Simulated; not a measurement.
The numbers below are computed, except where a source is named.
Exchange energies: the exact (Fock) value of the Kohn-Sham orbitals and density-functional approximations, in hartree. Species: Cs [Xe] 6s1; Tc [Kr] 4d5 5s2; Pb3+ [Xe] 4f14 5d10 6s1. Level of theory: non-relativistic Kohn-Sham, exchange-only B88, spin-polarised, spherical densities, point nucleus (a radial shooting solver on a logarithmic mesh with Libxc functionals). Every spin shell is full or empty, so the densities are truly spherical. Functionals are evaluated on that one density, not self-consistently.

functional,Cs,Tc,Pb3+
exact,-184.005,-124.256,-358.388
LDA,-175.38,-117.87,-344.85
B88,-184.03,-124.33,-358.57
PBEsol,-179.95,-121.32,-351.96
RPBE,-183.53,-124.03,-357.54
PW91,-183.98,-124.29,-358.49
PW86,-183.56,-124.17,-356.91
SOGGA,-179.93,-121.30,-351.94
G96,-184.64,-124.70,-360.01
APBE,-184.52,-124.74,-359.20
TPSS,-183.39,-124.02,-356.80
SCAN,-184.26,-124.54,-358.54
r2SCAN,-183.75,-124.19,-357.71
TASK,-179.94,-121.36,-351.95
MVS,-184.09,-124.32,-358.65

Cost: 3 timed runs behind this needed 0.16 to 0.2 s of wall time each, on one thread (processor not recorded).
